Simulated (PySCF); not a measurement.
Zn(H)(SiH3) (H4SiZn), SMILES [SiH3][ZnH]. Heavy atoms are numbered as in [ZnH:1][SiH3:3]. Hydrogens are named by the atom that carries them.

Coordinates come from a B3LYP-D3(BJ)/def2-TZVP optimisation.

Method: PBE/def2-TZVPD run with PySCF.

Mulliken values depend strongly on the basis, most of all with diffuse functions as here. Atomic charges (e), one atom of each kind:

```json
[
 {"atom": "Zn1 (ZnH)", "meta-Löwdin": "[?]", "IAO": "0.96", "Mulliken": "-0.26"},
 {"atom": "H on Zn1", "meta-Löwdin": "[?]", "IAO": "-0.47", "Mulliken": "0.13"},
 {"atom": "Si3 (SiH3)", "meta-Löwdin": "[?]", "IAO": "-0.24", "Mulliken": "0.26"},
 {"atom": "H on Si3", "meta-Löwdin": "[?]", "IAO": "-0.08", "Mulliken": "-0.04"}
]
```

Problem. Some entries are withheld; supply them. (Estimate from the structure and the level; the computed values follow.)

Solution. 
- Zn1 (ZnH), meta-Löwdin: 0.85
- H on Zn1, meta-Löwdin: -0.41
- Si3 (SiH3), meta-Löwdin: -0.27
- H on Si3, meta-Löwdin: -0.06
